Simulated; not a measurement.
The numbers below are computed, except where a source is named.
All-electron atom: Cf in [Rn] 5f10 7s2.

Level of theory: scalar-relativistic Kohn-Sham, r2SCAN, spin-polarised, spherical densities, finite nucleus; open shells are filled with parallel spins first (spin-orbit coupling, left out, can overturn this in heavy ions); meta-GGA in the generalised Kohn-Sham scheme; Fermi nuclear charge, rms radius 5.84 fm (estimated from 0.836 A^(1/3) + 0.57 fm) (a radial shooting solver on a logarithmic mesh with Libxc functionals).

Energy parts (eV):
part                       energy
total                  -895715.86
kinetic                1082826.97
electron-nucleus      -2294607.00
Hartree                 330491.08
exchange-correlation    -14426.91

Orbitals (lengths in bohr, moments of r in powers of bohr; r(max) is where P^2 peaks):
orbital  occ.  eigenvalue (eV)       <r^4>   <1/r>    r(max)      <r>
1s down     1        -135632.2   1.390e-07   138.0  0.007210  0.01240
1s up       1        -135632.2   1.390e-07   138.0  0.007210  0.01240
2s down     1        -26033.12  0.00001841   32.60   0.04368  0.05198
2s up       1        -26033.12  0.00001841   32.60   0.04368  0.05198
2p up       3        -21115.86  0.00001796   26.21   0.03806  0.04935
2p down     3        -21115.86  0.00001796   26.21   0.03806  0.04935
3s up       1        -6720.283   0.0006462   11.95    0.1241   0.1342
3s down     1        -6719.540   0.0006461   11.95    0.1241   0.1342
3p up       3        -5371.153   0.0008124   10.17    0.1285   0.1400
3p down     3        -5370.364   0.0008123   10.17    0.1285   0.1400
3d up       5        -4308.544   0.0006346   9.353    0.1055   0.1279
3d down     5        -4307.942   0.0006345   9.353    0.1055   0.1279
4s up       1        -1782.246     0.01262   5.229    0.2757   0.2888
4s down     1        -1781.910     0.01262   5.228    0.2757   0.2888
4p up       3        -1341.339     0.01809   4.527    0.2975   0.3136
4p down     3        -1341.138     0.01809   4.526    0.2975   0.3136
4d up       5        -934.6331     0.02238   4.083    0.3001   0.3245
4d down     5        -934.3723     0.02237   4.082    0.3002   0.3245
4f up       7        -518.9049     0.02345   3.740    0.2581   0.3157
4f down     7        -518.3065     0.02339   3.740    0.2582   0.3157
5s up       1        -407.3770      0.2140   2.390    0.5653   0.5921
5s down     1        -405.3622      0.2121   2.398    0.5644   0.5907
5p up       3        -268.1879      0.3583   2.043    0.6307   0.6690
5p down     3        -265.3851      0.3552   2.051    0.6294   0.6673
5d up       5        -130.4895      0.6988   1.716    0.7043   0.7745
5d down     5        -127.1414      0.6979   1.721    0.7025   0.7732
6s up       1         -58.6215       5.221   1.019     1.189    1.303
6s down     1         -56.0349       5.478   1.006     1.195    1.316
6p up       3         -25.8009       14.40  0.7868     1.440    1.645
6p down     3         -24.1591       15.62  0.7715     1.453    1.672
5f up       7          -5.4429       7.489   1.147    0.8687    1.177
7s up       1          -4.1441       493.2  0.3150     3.330    3.945
7s down     1          -3.9519       561.6  0.3052     3.425    4.068
5f down     3          -2.4299       12.06   1.117    0.8706    1.235

The highest occupied level is 5f down at -2.430 eV. The electron density at the nucleus is 1.149e+07 e/bohr^3 (large components only). The density falls to 0.001 e/bohr^3 at r = 5.13 bohr. Summed over all electrons, <r^2> = 91.74 bohr^2, which gives a Langevin (diamagnetic) susceptibility term of -72.7 x 10^-6 cm^3/mol. The spin density at the nucleus is 7.1 e/bohr^3 (1s 0.1, 2s -1.4, 3s -26.7, 4s 34.6, 5s -101.7, 6s 86.1, 7s 16.2). For comparison, the ionisation energy in NIST's Atomic Spectra Database is 6.282 eV (measured). In exact Kohn-Sham theory the highest level is minus the ionisation energy, but local and semilocal functionals leave it too shallow, through self-interaction and a potential that decays too fast; potentials with the right tail come closer. Spin moment in Bohr magnetons: 4.

Time and hardware: the calculation behind this needed 0.68 s of wall time on one thread (processor not recorded).
